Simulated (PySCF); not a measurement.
**¹⁵N chemical shifts**

Theoretical values (PySCF): GFN2-xTB geometry, σ from GIAO-PBE0/pcSseg-1. Gas phase, non-relativistic, averaged over atoms made equivalent by symmetry, fast rotation or ring inversion, one computed conformer.

Shieldings were converted by a linear fit to measured shifts: ¹⁵N (scatter 6.3 ppm rms vs CH3NO2, solution or neat liquid). A few per cent of atoms miss by over 2 rms, more outside the fitted compound classes.

(1) Give the ¹⁵N shifts of `C=N[SiH2][C@H](C)CO`, `CN(C)[Si@@H]1NC[Si@@H](O)N1`, `CC#C[Si@H](F)N[SiH2]CF`.

(2) Order these by ¹⁵N shift, lowest first.
A. C=N[SiH2][C@H](C)CC(C)=S
B. CC#CC(F)(F)[SiH2][SiH2]N
C. C=CC[Si@@H](N)OC

Results:

(1) 
```
                                                            compound                                            environment  δ (ppm)
                                                 C=N[SiH2][C@H](C)CO                                         imine nitrogen    -19.6
[CH3:1][N:2]([CH3:3])[Si@@H:4]1[NH:5][CH2:6][Si@@H:7]([OH:8])[NH:9]1   N9: nitrogen bonded to 2 Si, H, in a 5-membered ring   -344.5
[CH3:1][N:2]([CH3:3])[Si@@H:4]1[NH:5][CH2:6][Si@@H:7]([OH:8])[NH:9]1                         N2: nitrogen bonded to 2 C, Si   -356.0
[CH3:1][N:2]([CH3:3])[Si@@H:4]1[NH:5][CH2:6][Si@@H:7]([OH:8])[NH:9]1  N5: nitrogen bonded to C, Si, H, in a 5-membered ring   -371.7
                                              CC#C[Si@H](F)N[SiH2]CF                             nitrogen bonded to 2 Si, H   -376.8
```

(2) B (-396.6 ppm, nitrogen bonded to Si, 2 H), C (-376.0 ppm, nitrogen bonded to Si, 2 H), A (-21.1 ppm, imine nitrogen).

Run times: 6 timed runs behind this (PBE0/pcSseg-1 NMR shielding; inputs of 18 to 22 atoms) took 39 to 88 s of wall time each (median 63 s), on one thread of various Arm Neoverse processors. The hosts were shared with other jobs, which can slow a run.
